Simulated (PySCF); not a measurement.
From one molecule to another.

First species: C2H12Si3.
Numbering: `[SiH3:1][CH2:2][CH:3]([SiH3:4])[SiH3:5]` (hydrogens: H6, H7, H8 on Si1; H9, H10 on C2; H11 on C3; H12, H13, H14 on Si4; H15, H16, H17 on Si5)

Second species: C5H10N2.
SMILES: `NCC1=CCNC1`

Levels: PBE0/def2-SVPD for HOMO energy, LUMO energy, HOMO–LUMO gap and static isotropic polarisability; TDDFT PBE0/def2-SVPD for lowest singlet excitation; TDA PBE0/def2-SVPD for lowest triplet excitation (Tamm–Dancoff). Geometries: GFN2-xTB. All species are isolated and taken at one optimised geometry, non-relativistic unless stated. Electronic properties by PySCF.

The conformers computed, where there is a choice (atom-mapped SMILES and torsion angles):
- `[SiH3:1][CH2:2][CH:3]([SiH3:4])[SiH3:5]`: Si1–C2–C3–Si4 72°

The conformers of `NCC1=CCNC1` aren't listed.

Values for the first species:

```
HOMO energy                              : -7.87 eV
LUMO energy                              : 0.04 eV
HOMO–LUMO gap                            : 7.91 eV
Lowest singlet excitation                : 6.76 eV
Lowest triplet excitation (Tamm–Dancoff) : 6.42 eV
Static isotropic polarisability          : 107.4 au
```

(1) Estimate the same properties for the second species, and the change in each.

Answers

(1) 
```json
{"property": "HOMO energy", "first": "-7.87 eV", "second": "-6.46 eV", "second less first": "+1.41 eV"}
{"property": "LUMO energy", "first": "0.04 eV", "second": "0.52 eV", "second less first": "+0.48 eV"}
{"property": "HOMO–LUMO gap", "first": "7.91 eV", "second": "6.98 eV", "second less first": "-0.93 eV"}
{"property": "lowest singlet excitation", "first": "6.76 eV", "second": "5.65 eV", "second less first": "-1.11 eV"}
{"property": "lowest triplet excitation (Tamm–Dancoff)", "first": "6.42 eV", "second": "4.36 eV", "second less first": "-2.06 eV"}
{"property": "static isotropic polarisability", "first": "107.4 au", "second": "73.9 au", "second less first": "-33.5 au"}
```

On the first: The principal polarisabilities are 90.7, 108.2 and 123.3 au; their mean is the isotropic value. The vertical singlet–triplet gap S1 − T1 is 0.34 eV (TDDFT singlet less Tamm–Dancoff triplet; S1: HOMO→LUMO, weight 0.99; T1: HOMO→LUMO, weight 0.92).

On the second: The vertical singlet–triplet gap S1 − T1 is 1.29 eV (TDDFT singlet less Tamm–Dancoff triplet; S1: HOMO→LUMO, weight 0.81; T1: HOMO−1→LUMO, weight 0.53). No computed singlet falls in the visible range (750 to 380 nm, 1.65 to 3.26 eV); S1 lies 2.39 eV above its blue end.

Run times: of two timed runs behind this (TDDFT PBE0/def2-SVPD; inputs of 17 atoms), the shorter took 27 s of wall time and the longer 39 s, on one thread of Arm Neoverse V1 or Intel Xeon Platinum 8375C. The hosts were shared with other jobs.
